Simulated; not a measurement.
Reaction (redistribution): `B[C](C)([AlH2])[SiH3]` + `C[SiH](N)[SiH2]O` → `B[SiH2][SiH](C)N` + `C[C](O)([AlH2])[SiH3]`

Program: an electronic-structure code. Geometries: PBE0-D4/def2-TZVP. ΔE: electronic, gas phase. CCSD(T)/CBS adds triple-zeta CCSD(T) − MP2 to the extrapolated MP2 energy (def2 sets, frozen cores). Functionals use def2-TZVPP. One conformer a species, not always the lowest. Close contacts that the SMILES don't draw, and that count in the energies: H···Al 2.01 Å in `B[C](C)([AlH2])[SiH3]`.

```tsv
level	ΔE (kJ/mol)	difference from CCSD(T)/CBS
PBE-D4	255.0	-15.1
r2SCAN-D4	269.2	-0.9
PBE0-D4	264.4	-5.7
ωB97M-V	271.6	1.5
B2PLYP	263.8	-6.3
HF/def2-TZVPP	250.4	-19.7
SCS-MP2/def2-TZVPP	274.0	3.9
CCSD(T)/def2-TZVPP	266.5	-3.6
HF/CBS(def2)	251.8	-18.3
CCSD/CBS(def2)	267.6	-2.5
CCSD(T)/CBS	270.1	0
```

Largest T1 diagnostic among the species: 0.014.

From PBE to PBE0 (25 % exact exchange), in def2-TZVPP and without D4, ΔE moves by +10.0 kJ/mol. The D4 term adds +4.7 kJ/mol with B3LYP and +2.1 kJ/mol with PBE0; it sums over pairs of atoms, weighted by their polarisabilities, and B3LYP, whose exchange is more repulsive, gets the larger term. In def2-TZVPP, CCSD(T) changes the Hartree–Fock value by +16.0 kJ/mol (the triples alone add +2.5 kJ/mol) and MP2 changes it by +34.3 kJ/mol.

B3LYP here is the variant with VWN-RPA as its local correlation; programs differ in this.

CCSD(T)/CBS has its own doubt, a few kJ/mol and more with outer-core shells, so smaller differences from it don't rank the levels.

Wall-clock times of runs on species here (14 to 15 atoms): PBE-D4/def2-TZVPP single point (4 runs), 1.4 to 4 s each; r2SCAN-D4/def2-TZVPP single point (4 runs), 2.2 to 8 s each; PBE0-D4/def2-TZVP relaxation (4 runs), 22 to 57 s each; CCSD(T)/def2-TZVPP single point (4 runs), 4.3 to 16 min each. They ran on 4 threads of various AMD EPYC, Arm Neoverse and Intel Xeon processors. The hosts were shared with other jobs. The program was a development build.
